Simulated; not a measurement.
Q: Name a neutral molecule of C, N, Si and H with LUMO energy (ωB97M-V/def2-TZVPP) between 1.25 and 1.55 eV and HOMO energy (ωB97M-V/def2-TZVPP) between -8.55 and -8.25 eV (PBE0-D4/def2-TZVP geometry).

A: `[SiH3]C1=CN1` (1.29 eV, -8.48 eV); `NC1[SiH2][SiH2]1` (1.47 eV, -8.33 eV); `NC1=C[SiH]1[SiH3]` (1.49 eV, -8.40 eV); `N[Si@@H]1[SiH2][C@H]1[SiH3]` (1.42 eV, -8.52 eV). Other molecules can fit too; these were computed, each in one conformer that needn't be the lowest.

Wall-clock times of runs on species here: PBE0-D4/def2-TZVP vibrational analysis (2 runs), 2.1 to 4.7 min each. They ran on 2 threads of Arm Neoverse V1. Shared hosts; development build.
